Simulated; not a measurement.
The uranium ion U3+, configuration [Rn] 5f3. All-electron calculation, Dirac Kohn-Sham, PBE, spin-unpolarised, spherical densities, point nucleus; open shells are shared between the two j in proportion to 2j + 1. Program: a radial shooting solver on a logarithmic mesh with Libxc functionals.

Radial electron density D(r) = 4 pi r^2 rho(r):

```
   r/bohr * D(r) (the largest magnitude, 177, reaches the edge; | marks zero)
0.0005447 |  *
0.0007383 |    *
 0.001009 |      *
 0.001367 |          *
 0.001853 |              *
 0.002511 |                    *
  0.00343 |                            *
 0.004649 |                                   *
   0.0063 |                                         *
 0.008538 |                                           *
  0.01166 |                                          *
  0.01581 |                                      *
  0.02142 |                                       *
  0.02904 |                                              *
  0.03967 |                                                      *
  0.05376 |                                                  *
  0.07286 |                                            *
  0.09875 |                                                 *
   0.1349 |                                                  *
   0.1828 |                                  *
   0.2478 |                                   *
   0.3358 |                                   *
   0.4588 |                  *
   0.6218 |           *
   0.8427 |        *
    1.142 |    *
     1.56 |  *
    2.114 |*
    2.866 *
    3.884 *
    5.306 *
```

D(r) has 4 maxima, at r = 0.00882, 0.0420, 0.118, 0.291 bohr, and minima at 0.0181, 0.0740, 0.208 bohr, inside which lie 2.08, 10.87, 30.07 electrons.

The run behind this needed 0.31 s of wall time on one thread (processor not recorded).
